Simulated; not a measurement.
The same ligand exchange along the group B, Al, In.

Program: an electronic-structure code. Geometries: PBE0-D4/def2-TZVP. ΔE: electronic, gas phase. CBS: MP2 limit from def2 TZ/QZ plus the TZ coupled-cluster correction, frozen cores. This one scheme is used for every species. Functionals use def2-TZVPP. def2 core potentials past Kr. For Br, In outer-core shells are correlated without core-valence functions, which leaves a few kJ/mol of doubt a bond. Scalar relativity is left out up to krypton. One conformer a species, not always the lowest.

```csv
reaction,PBE-D4 (eV),B97M-V (eV),MP2/CBS(def2) (eV)
`CB(N)O` + HBr → `CB(N)Br` + H₂O,0.26,0.35,0.16
`[CH3][Al]([NH2])[OH]` + HBr → `[CH3][Al]([NH2])[Br]` + H₂O,-0.39,-0.34,-0.44
`[CH3][In]([NH2])[OH]` + HBr → `[CH3][In]([NH2])[Br]` + H₂O,-1.17,-1.18,-1.25
```

Problem. Give the CCSD(T)/CBS values in the same order. (Estimate.)

Solution. Computed: 0.23, -0.41, -1.22 eV.

Largest T1 diagnostic: 0.015, for `[CH3][In]([NH2])[OH]`.

Wall-clock times of runs on species here: PBE0-D4/def2-TZVP vibrational analysis (8 runs), 0.8 s to 2.7 min each. They ran on 2 to 4 threads of various AMD EPYC, Arm Neoverse and Intel Xeon processors (where recorded). Some shared hosts; development build.
